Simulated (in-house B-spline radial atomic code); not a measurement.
How numerical settings move a run on the einsteinium ion Es⁺, [Rn] 5f11 7s1. Computed with an all-electron radial atomic-structure program (B-spline basis): Dirac-Kohn-Sham PBE0, spherical fractional occupations, Fermi nucleus of rms radius 5.85048 fm.

Command:
```bash
python run_scf.py task.json out
```
Settings of the sound reference run:
```
Z                99
electrons        98
configuration    [Rn] 5f11 7s1
hamiltonian      dirac
method           pbe0
spin_polarised   False
nucleus          fermi
rms_radius       5.850477
mass_number      252
atomic_mass      252.083
speed_of_light   137.036
knot_spacing     0.22
spline_order     8
gauss_points     12
box_radius       35.29
max_iterations   70
damping          0.5
damped_steps     3
diis_vectors     10
tolerance        1e-08
start            Thomas-Fermi
```

Run time, properties included: 3 s on 1 thread of Arm Neoverse N1, with other jobs on the host.

It converges in 10 iterations to -33966.454443 hartree, with 7s1/2 at -9.3038 eV. The other runs change the listed settings, some to values that make no sense; their results aren't properties of the atom or ion. Radii are in bohr (the nuclear one in fm), a minus after a letter asks for a j subshell, and «unchanged» means within 1e-8 hartree. The run stops when the residual is below 10 × tolerance × max(1, Z/10), or a noise floor if that is larger, and the energy moves by less than 1e-8 × √|E| hartree; so very loose and very tight tolerances often act alike.

```tsv
changed settings	outcome
knot_spacing = 1, gauss_points = 4, first_knot = 0.000101, max_iterations = 3	not converged after 3 iterations, last residual 2.4e-01, last energy +5.16e+02 hartree from the reference
damped_steps = 30	converged in 18 iterations, energy unchanged, 7s1/2 level -1.0e-06 eV
knot_spacing = 2	converged in 9 iterations, energy +9.96e+03 hartree from the reference, 7s1/2 level +4.4e+00 eV (the program warns: 7s1/2 reaches the box edge; 1s1/2 reaches the box edge)
electrons = 101, configuration = [Rn] 5f11 7s1 8s3, max_iterations = 75	stopped with error: shell 8s holds at most 2 electrons
knot_spacing = 0.1	converged in 10 iterations, energy -9.45e-06 hartree from the reference, 7s1/2 level -3.1e-06 eV
knot_spacing = 0.3	converged in 10 iterations, energy +2.91e-04 hartree from the reference, 7s1/2 level +4.8e-05 eV
damped_steps = 1	converged in 9 iterations, energy unchanged, 7s1/2 level -1.1e-05 eV
knot_spacing = 0.55	converged in 10 iterations, energy +7.20e+00 hartree from the reference, 7s1/2 level +4.6e-02 eV
first_knot = 0.000101, max_iterations = 75, tolerance = 1e-05	converged in 9 iterations, energy -8.65e-05 hartree from the reference, 7s1/2 level +1.0e-04 eV
max_iterations = 2, damped_steps = 1	not converged after 2 iterations, last residual 2.1e-01, last energy +3.27e-01 hartree from the reference
damping = 0.2	converged in 10 iterations, energy unchanged
knot_spacing = 1.4	converged in 8 iterations, energy +1.97e+03 hartree from the reference, 7s1/2 level +2.0e-01 eV (the program warns: 7s1/2 reaches the box edge; 3p1/2 reaches the box edge)
knot_spacing = 1	converged in 10 iterations, energy +1.04e+03 hartree from the reference, 7s1/2 level +1.9e-01 eV (the program warns: 7s1/2 reaches the box edge; 3s1/2 reaches the box edge)
knot_spacing = 0.4	converged in 10 iterations, energy +5.10e-02 hartree from the reference, 7s1/2 level +9.7e-05 eV
electrons = 99, configuration = [Rn] 5f11 7s1 8p-1, max_iterations = 100	converged in 12 iterations to -33966.5110 hartree, a different physical problem (warning: 8p1/2 reaches the box edge)
max_iterations = 100, damped_steps = 1, start = bare nucleus	converged in 13 iterations, energy unchanged
```

What happens with gauss_points = 4, max_iterations = 3?

Not converged after 3 iterations, last residual 7.6e-02, last energy +2.23e-02 hartree from the reference.

What happens with damping = 0.95?

Converged in 11 iterations, energy unchanged, 7s1/2 level -6.7e-06 eV.

What happens with damped_steps = 0?

Converged in 9 iterations, energy unchanged.

What happens with damping = 0?

Converged in 11 iterations, energy unchanged, 7s1/2 level -1.1e-06 eV.
